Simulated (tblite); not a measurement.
C₉H₉OP.
Z-matrix (Å and degrees, GFN2-xTB geometry), rows numbered from 1:
```
C 
C   1  1.3269
C   2  1.4620  1  125.72
C   3  1.3992  2  117.82  1  -155.60
C   4  1.3770  3  123.37  2   177.53
C   5  1.3924  4  124.89  3     1.04
C   6  1.4831  5  117.17  4  -178.98
C   7  1.5076  6  116.22  5  -176.46
O   7  1.2117  6  121.63  5     3.70
P   6  1.7495  5  123.14  4     1.19
C   3  1.3886  2  120.96  1    24.54
H   1  1.0773  2  122.54  3    -0.14
H   1  1.0765  2  121.43  3   178.70
H   2  1.0831  1  119.39  3  -177.27
H   4  1.0813  3  118.08  2    -1.41
H   5  1.0830  4  119.02  3  -178.94
H   8  1.0872  7  109.60  6   179.46
H   8  1.0886  7  109.88  6    58.91
H   8  1.0886  7  109.85  6   -60.14
H  11  1.0833  3  118.01  2     2.49
```

Level: GFN2-xTB in tblite, geometry and Hessian alike; calculated harmonic values, unscaled, isolated species. Errors from tens to a few hundred cm⁻¹ against measured bands are possible. One conformer, not necessarily the lowest.

Harmonic wavenumbers (cm⁻¹): 32.1, 50.6, 98.9, 143.4, 151.7, 197.0, 240.4, 271.6, 292.9, 369.1, 413.7, 438.3, 493.3, 510.5, 555.2, 590.2, 664.7, 690.4, 711.4, 807.0, 845.6, 867.6, 897.7, 925.0, 955.6, 979.8, 985.2, 1009.2, 1023.6, 1064.2, 1160.7, 1177.5, 1227.3, 1253.7, 1283.7, 1331.4, 1362.8, 1393.3, 1413.9, 1440.0, 1454.4, 1502.2, 1536.6, 1674.2, 1719.4, 3014.9, 3020.1, 3041.2, 3048.9, 3051.3, 3054.0, 3072.6, 3106.0, 3130.8.

A = 2554, B = 553.9, C = 459.3 MHz; mass 164.039 u (most abundant isotopes); point group C1, symmetry number 1.

Question: Zero-point energy?

Answer: ½Σν̃ = 32873 cm⁻¹ = 93.99 kcal/mol.

Question: Give the ideal-gas entropy at 400 K and 1 bar in the rigid-rotor, harmonic-oscillator model (classical rotation).

Answer: Translation 42.68, rotation 31.46, vibration 46.09: S = 120.2 cal/(mol K).

Question: And Cp and H(400 K) − H(0)?

Answer: Cp = 54.16 cal/(mol K), of which vibrations give 46.22 (their classical limit is 54 R = 107.3); H(400 K) − H(0) = 12.62 kcal/mol without the zero-point energy, 9.44 from vibrations.

Question: What must be added to the electronic energy to get the Gibbs energy at 400 K and 1 bar?

Answer: ZPE + [H(400 K) − H(0)] − T·S = 93.99 + 12.62 − 48.09 = 58.52 kcal/mol.

Question: Blend soft modes into free rotors: weight 1/[1 + (100 cm⁻¹/ν̃)⁴] for the oscillator and the rest for a rotor with moment μB/(μ + B), μ = h/(8π²ν), B = 10⁻⁴⁴ kg m². What vibrational entropy results?

Answer: 42.01 cal/(mol K) in place of 46.09, which changes −T·S at 400 K by +1.63 kcal/mol.

Question: Which modes carry the vibrational entropy at 400 K?

Answer: 32.1 cm⁻¹: 6.28; 50.6 cm⁻¹: 5.38; 98.9 cm⁻¹: 4.05; 143.4 cm⁻¹: 3.32; 151.7 cm⁻¹: 3.22; 197.0 cm⁻¹: 2.71 cal/(mol K); the other 48 give 21.13 together.

Question: How do the functions run with temperature in this model?

Answer: 
```
T (K)  S (cal/(mol K))  Cp (cal/(mol K))  H − H(0) (kcal/mol)  G − H(0) (kcal/mol)  ln q(vib)
  100             73.7              20.2                 1.39                -5.98       2.32
  200             91.2              31.6                 3.98               -14.26       5.34
  300            106.2              43.3                 7.73               -24.14       8.34
  500            133.3              63.3                18.50               -48.16      14.27
  800            167.5              81.6                40.51               -93.46      22.71
 1000            186.5              89.2                57.64              -128.90      27.89
```

q(vib) and H(0) count from the zero-point level.

Hindered rotation and anharmonicity are outside this model. Other conformers, if any are populated, would add a mixing term that is left out. The structure is chiral; the term R ln 2 for an equal mix with its mirror image is left out.

The GFN2-xTB harmonic vibrations run behind this (20 atoms in its input) took 1.7 s on one thread of Intel Xeon Platinum 8259CL. The host was shared with other jobs.
